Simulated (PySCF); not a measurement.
ZrCpBr3: computed shieldings and shifts

ZrCpBr3, C5H5Br3Zr, point group C1.

Geometry:
```
atom   x (Å)   y (Å)   z (Å)
 Zr1   0.083   0.001  -1.327
  C2  -1.250  -0.091   0.763
  C3  -0.504   1.113   0.824
  C4   0.867   0.772   0.904
  C5   0.969  -0.643   0.909
  C6  -0.339  -1.176   0.826
  H7  -2.333  -0.170   0.663
  H8  -0.913   2.121   0.785
  H9   1.702   1.472   0.933
 H10   1.895  -1.215   0.945
 H11  -0.601  -2.232   0.791
Br12   2.439   0.002  -2.163
Br13  -1.016   1.968  -2.405
Br14  -1.016  -1.966  -2.405
```

GIAO calculations in PySCF 2.14.0 with density-fitted response routines on the PBE0-D3(BJ)/def2-SVP structure: isolated species, scalar relativity only through the core potential, equivalent atoms averaged; basis pcSseg-1 (def2-TZVP on Zr).

Q: Give the isotropic shieldings (ppm) with B3LYP, PBE0.

A: 
```json
{"atoms": "Br12/Br13/Br14", "environment": "bromine bonded to Zr", "B3LYP": "1597", "PBE0": "1664"}
{"atoms": "C2/C3/C4/C5/C6", "environment": "carbon bonded to 2 C, Zr, H", "B3LYP": "57.3", "PBE0": "63.1"}
{"atoms": "H7/H8/H9/H10/H11", "environment": "hydrogen on a carbon bonded to 2 C, Zr", "B3LYP": "24.71", "PBE0": "24.46"}
{"atoms": "HOMO–LUMO gap (eV)", "environment": "–", "B3LYP": "5.08", "PBE0": "5.50"}
```

Q: And the chemical shifts, against references computed in the same way?

A: 
```
           atoms  nucleus, reference  B3LYP   PBE0
  Br12/Br13/Br14           ⁷⁹Br, HBr    948    921
  C2/C3/C4/C5/C6            ¹³C, TMS  122.0  121.3
H7/H8/H9/H10/H11             ¹H, TMS   6.67   6.81
```

Q: Which part of the shielding of Br12/Br13/Br14 depends on the functional?

A: Diamagnetic: B3LYP 3125, PBE0 3125 ppm; paramagnetic: B3LYP -1529, PBE0 -1461 ppm. The diamagnetic part, set mainly by inner electrons, hardly moves; the paramagnetic part goes with low-lying magnetically allowed excitations and carries the spread.

Zr is described by an effective core potential, so it has no shielding of its own here; spin–orbit effects on the atoms bonded to it, which can be large, are absent, and the values of these neighbours are rough. Relativistic effects, spin–orbit coupling among them, are left out; they matter for Br and for the light atoms bonded to it. The averaged Br atoms aren't alike in the static structure (σ from 1580 to 1613 ppm); the average presumes fast exchange among these sites.

Wall time of the runs with 14 atoms in the input: B3LYP/pcSseg-1 Zr:def2-TZVP NMR shielding, 90 s; PBE0/pcSseg-1 Zr:def2-TZVP NMR shielding, 1.9 min. They ran on one thread of Arm Neoverse V2. Each time covers all that its run computed. The hosts were shared, so the times are rough.
